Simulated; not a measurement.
`[SiH3][CH2][AlH][GaH2]` + NH₃ → `[NH2][AlH][CH2][SiH3]` + `[GaH3]` at 700 K and 1 bar (cleavage of the Al–Ga bond).

Isolated molecules relaxed with PBE0-D4/def2-TZVP; ΔE leaves out vibrations. CCSD(T)/CBS adds triple-zeta CCSD(T) − MP2 to the extrapolated MP2 energy (def2 sets, frozen cores). This one scheme is used for every species. For Ga outer-core shells are correlated without core-valence functions, which leaves a few kJ/mol of doubt a bond. Scalar relativity is left out up to krypton. One conformer a species, not always the lowest.

```json
{"species": "`[SiH3][CH2][AlH][GaH2]`", "CCSD(T)/CBS energy (Eh)": "-2497.87725", "H − E (kJ/mol)": "282.8", "S (J/(mol·K))": "524.9"}
{"species": "NH₃", "CCSD(T)/CBS energy (Eh)": "-56.50880", "H − E (kJ/mol)": "116.9", "S (J/(mol·K))": "226.5"}
{"species": "`[NH2][AlH][CH2][SiH3]`", "CCSD(T)/CBS energy (Eh)": "-628.70725", "H − E (kJ/mol)": "309.5", "S (J/(mol·K))": "498.9"}
{"species": "`[GaH3]`", "CCSD(T)/CBS energy (Eh)": "-1925.70545", "H − E (kJ/mol)": "80.8", "S (J/(mol·K))": "262.3"}
```

H − E and S are ideal-gas, rigid-rotor, harmonic terms from PBE0-D4/def2-TZVP, for one conformer and one mirror image of each species. 1 Eh = 2625.50 kJ/mol, R = 8.31446 J/(mol·K).

Task: By hand: ΔE, ΔH, ΔS and ΔG.

Result: ΔE = (-628.70725) + (-1925.70545) − (-2497.87725) − (-56.50880) = -0.02665 Eh = -70.0 kJ/mol. Δ(H − E) = 309.5 + 80.8 − 282.8 − 116.9 = -9.4, so ΔH = -79.4 kJ/mol. ΔS = 498.9 + 262.3 − 524.9 − 226.5 = 9.8 J/(mol·K). ΔG = -79.4 − 700 × (9.8)/1000 = -86.3 kJ/mol.

Task: By hand: the equilibrium constant, and the temperature at which ΔG would vanish if ΔH and ΔS stayed fixed.

Result: log₁₀ K = −ΔG/(RT ln 10) = 6.4. ΔH and −TΔS have one sign here, so there is no such temperature.

The number of gas molecules stays the same, so ΔS is small and ΔH decides. A doubt of 5 kJ/mol in ΔE shifts log₁₀ K by 0.4 here. Other conformers and mirror images would add mixing entropy, several J/(mol·K) or more a flexible species. Modes under 60 cm⁻¹, often nearly free rotors, make the harmonic entropy too high. These are equilibria of isolated gas molecules and say nothing of rates. Largest T1 diagnostic: 0.013 (customary marks: 0.02 for closed shells, 0.045 for open ones).

ΔS is within the doubt of such terms, so its sign, and with it that verdict, could turn.

Wall-clock times of runs on species here (4 to 12 atoms): PBE0-D4/def2-TZVP relaxation (4 runs), 2.3 s to 1.9 min each; PBE0-D4/def2-TZVP vibrational analysis (4 runs), 7.5 s to 2.4 min each. They ran on 2 to 4 threads of various AMD EPYC and Intel Xeon processors (where recorded). Some hosts were shared, and the program was a development build.
